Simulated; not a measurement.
The numbers below are computed, except where a source is named.
All-electron atom: Md68+ in [Ar] 3d10 4s2 4p3 (the NIST ground configuration).

Code: a radial shooting solver on a logarithmic mesh with Libxc functionals. Model: Dirac Kohn-Sham, BLYP, spin-unpolarised, spherical densities, finite nucleus; open shells fill j = l - 1/2 first; Fermi nuclear charge, rms radius 5.89 fm (estimated from 0.836 A^(1/3) + 0.57 fm).

Energy parts (hartree):
part                       energy
total                 -31642.5538
kinetic                42171.7671
electron-nucleus      -78292.7124
Hartree                 4872.6460
exchange-correlation    -394.2546

Orbitals (lengths in bohr, moments of r in powers of bohr; <r^-3> diverges for s and p1/2):
orbital,occ.,eigenvalue (hartree),<r>,<r^-3>,<r^2>
1s1/2,2,-5521.119,0.01181,-,0.0001990
2s1/2,2,-1199.971,0.04858,-,0.002872
2p1/2,2,-1168.602,0.03870,-,0.001926
2p3/2,4,-941.4563,0.05018,50120,0.003071
3s1/2,2,-423.8794,0.1254,-,0.01814
3p1/2,2,-409.7250,0.1168,-,0.01604
3p3/2,4,-354.0042,0.1360,13590,0.02151
3d3/2,4,-332.6290,0.1164,2447,0.01581
3d5/2,6,-321.8121,0.1219,1777,0.01721
4s1/2,2,-207.3758,0.2493,-,0.07027
4p1/2,2,-201.0244,0.2435,-,0.06760
4p3/2,1,-181.4838,0.2707,5011,0.08327
4d3/2,0,-172.1829,0.2563,915.3,0.07547
4d5/2,0,-168.3005,0.2634,652.0,0.07953
5s1/2,0,-122.8930,0.4212,-,0.1991

The highest occupied level is 4p3/2 at -4938.4 eV. The density falls to 0.001 e/bohr^3 at r = 0.68 bohr. Summed over all electrons, <r^2> = 0.7022 bohr^2, which gives a Langevin (diamagnetic) susceptibility term of -0.556 x 10^-6 cm^3/mol.

Timing: the calculation behind this needed 0.09 s on one thread (processor not recorded).
